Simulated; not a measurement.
Calculated with an electronic-structure code (gas phase, PBE0-D4/def2-TZVP geometries, no zero-point term in ΔE). CCSD(T)/CBS is the MP2 limit (def2-TZVPP, def2-QZVPP) plus CCSD(T) − MP2 in def2-TZVPP, frozen cores. This one scheme is used for every species. Functionals use def2-TZVPP. def2 core potentials past Kr. For Te outer-core shells are correlated without core-valence functions, which leaves a few kJ/mol of doubt a bond. Scalar relativity is left out up to krypton. One conformer a species, not always the lowest.

Consider the ligand exchange at a Zn–Te bond: `[CH3][Zn][TeH]` + `C#CO` → `C#C[O][Zn][CH3]` + H₂Te.

`[CH3][Zn][TeH]`:

Cartesian coordinates in Å:
```
C -1.361 0.230 0.212
Zn 0.531 0.205 -0.233
Te 2.957 0.177 -0.806
H -1.969 0.237 -0.695
H -1.622 -0.656 0.796
H -1.604 1.116 0.802
H 3.069 -1.309 -0.076
```

`C#CO`:

Cartesian coordinates in Å:
```
C 0.965 0.389 0.395
C -0.053 0.071 -0.151
O -1.142 -0.223 -0.799
H 1.867 0.667 0.883
H -1.636 -0.904 -0.328
```

`C#C[O][Zn][CH3]`:

```xyz
9

C     1.257    1.336   -2.656
C     0.473    0.580   -2.141
O    -0.368   -0.228   -1.615
Zn   -0.479   -0.453    0.183
C    -0.677   -0.763    2.063
H     1.940    1.995   -3.130
H    -0.234    0.061    2.625
H    -1.734   -0.837    2.323
H    -0.178   -1.691    2.347
```

H₂Te:

```xyz
3

Te    0.753   -0.191    0.022
H    -0.471   -0.145    1.136
H    -0.282    0.336   -1.158
```

Q: Is it downhill or uphill in electronic energy at CCSD(T)/CBS, and by how much? (Estimate.)

A: the program gave: Uphill: ΔE = +0.45 eV.

Q: What do these levels give: PBE-D4, BLYP-D4, B97M-V, RPA@PBE/def2-TZVPP, HF/def2-QZVPP, CCSD/CBS(def2)? (Best estimate.)

A: Computed: PBE-D4 0.43, BLYP-D4 0.32, B97M-V 0.28, RPA@PBE/def2-TZVPP 0.23, HF/def2-QZVPP 0.40, CCSD/CBS(def2) 0.46 eV.

Largest T1 diagnostic among the species: 0.016.

Leaving LDA and LC-ωPBE aside and taking each functional with its dispersion term where it has one, the values, not all of them listed here, spread over 0.21 eV, from B97M-V to HSE06-D4. From r2SCAN to r2SCAN0 (25 % exact exchange), in def2-TZVPP and without D4, ΔE moves by +0.07 eV. At CCSD(T), def2-SVP lies −0.15 eV from the extrapolated value and def2-TZVPP −0.11 eV.

Wall-clock times of runs on species here (3 to 9 atoms): CCSD(T)/def2-SVP single point (2 runs), 0.25 to 0.3 s each on 2 to 4 threads; PBE-D4/def2-TZVPP single point (4 runs), 0.3 to 4 s each on 2 to 4 threads; B97M-V/def2-TZVPP single point (4 runs), 0.9 to 12 s each on 2 to 4 threads; PBE0-D4/def2-TZVP vibrational analysis (4 runs), 1.5 to 68 s each on 2 to 4 threads, plus one NVIDIA H100 GPU for one of the runs. They ran on AMD EPYC 7R13 or Arm Neoverse V2 (where recorded). Some hosts and some GPUs were shared, so the times are rough. The program was a development build.
